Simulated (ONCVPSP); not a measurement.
# How hard is this La ONCV potential?

* Element: lanthanum (La)
* Generator: ONCVPSP 4.0.1
* Type: optimised norm-conserving Vanderbilt (ONCV)
* Functional: PBE
* Relativity: scalar-relativistic
* Frozen core: [Kr] 4d10
* Valence charge: 11
* Reference configuration: 5s2 5p6 5d1 6s1.75 (charge +0.25)
* Partial waves: 5s+6s: rc 2.35 bohr, ncon 5, nbas 9, qcut 5.2 1/bohr, 2 projectors; 5p: rc 1.90 bohr, ncon 4, nbas 7, qcut 4.9 1/bohr, 2 projectors, debl 3.4 Ha; 5d: rc 2.55 bohr, ncon 4, nbas 7, qcut 3.7 1/bohr, 2 projectors, debl 3.4 Ha; f scattering state at 0.25 Ha: rc 2.40 bohr, ncon 3, nbas 6, qcut 4.9 1/bohr, 2 projectors, debl 0.4 Ha
* Local potential: polynomial inside 1.25 bohr (lpopt 5, dvloc0 0 Ha)
* Core correction: none

In the f channel the program set the typed energies aside and used -0.209, 0.191 Ha.

**Question.** For each optimised wave give the share of its norm inside rc, the residual kinetic energy above qcut (Ha) and the cutoffs (Ha) for errors of 10, 1, 0.1 and 0.01 mHa per electron.

**Answer.**

```csv
wave,norm inside rc,residual KE,10 mHa,1 mHa,0.1 mHa,0.01 mHa
5s,0.929,2.9e-05,8.2,10.5,12.4,26.3
6s,0.061,1.2e-05,6.3,9.5,11.7,14.5
5p,0.608,1.1e-03,8.2,12.3,36.0,43.1
p projector 2,0.103,4.6e-03,10.8,20.0,43.4,52.1
5d,0.448,1.5e-04,4.2,5.7,7.3,14.1
d projector 2,0.170,9.2e-03,6.7,7.7,15.0,24.0
f projector 1,0.942,2.2e-02,17.0,38.1,81.2,not reached
f projector 2,0.032,4.5e-03,10.8,14.9,31.9,38.6
```

The occupied waves need 12 Ha and 36 Ha for 1 and 0.1 mHa. The cutoffs count occupied waves only; projector 1 of the f channel, the hardest unoccupied one, needs 38 Ha at the loose tolerance. Note: ghosts flagged at negative energy: s at -106.7 eV; GHOST(+) flagged for p at 114.7 eV. A true bound ghost makes a file unfit for plane-wave use.

The ONCVPSP run behind this needed 3.8 s of wall time on one thread (processor not recorded).
